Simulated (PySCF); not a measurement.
A mixed set of molecules. Theory: PySCF, TDDFT CAM-B3LYP/def2-SVPD, vertical, gas phase, core orbitals frozen in the response. Geometries: GFN2-xTB; one conformer of each isolated species. Triplets are in the Tamm–Dancoff approximation.

Task: Rank by computed lowest triplet energy, lowest first.
A. `[H]/N=C/C(C)=C\[SiH2][SiH3]`
B. `[SiH3]C([SiH3])CS`
C. `N[SiH2][Si@@H]([SiH3])[SiH2][SiH3]`
D. `C=C1C=CC(C(F)(F)F)=C1`
E. `C(F)(F)C#CC(=C)C(F)=C`
F. `C[C@H]([SiH3])[SiH2]S`

Result: D (2.42 eV), E (2.99 eV), A (3.17 eV), B (5.07 eV), C (5.40 eV), F (5.70 eV).

```csv
SMILES,T1 (eV),S1 (eV),first f ≥ 0.01 (nm),f (S1),α (au),S1 mainly
C=C1C=CC(C(F)(F)F)=C1,2.42,3.64,341,0.010,84.9,H→L (99%)
C=C(F)C(=C)C#CC(F)F,2.99,5.39,230,0.378,89.7,H→L (86%)
[H]/N=C/C(C)=C\[SiH2][SiH3],3.17,4.15,237,0.001,114.5,H→L (85%)
[SiH3]C([SiH3])CS,5.07,5.49,202,0.006,99.8,H→L (60%)
N[SiH2][Si@@H]([SiH3])[SiH2][SiH3],5.40,5.79,214,0.018,158.6,H→L (57%)
C[C@H]([SiH3])[SiH2]S,5.70,6.12,203,0.017,98.1,H→L (81%)
```

H and L stand for HOMO and LUMO.

Without π bonds the low states are Rydberg-like; a valence basis with one diffuse set may place them up to an eV too high.

Run times: 6 timed runs behind this (TDDFT CAM-B3LYP/def2-SVPD; inputs of 15 to 19 atoms) took 62 s to 2.4 min of wall time each (median 78 s), on one thread of Arm Neoverse N1 or Arm Neoverse V1 (where recorded). Some hosts were shared with other jobs.
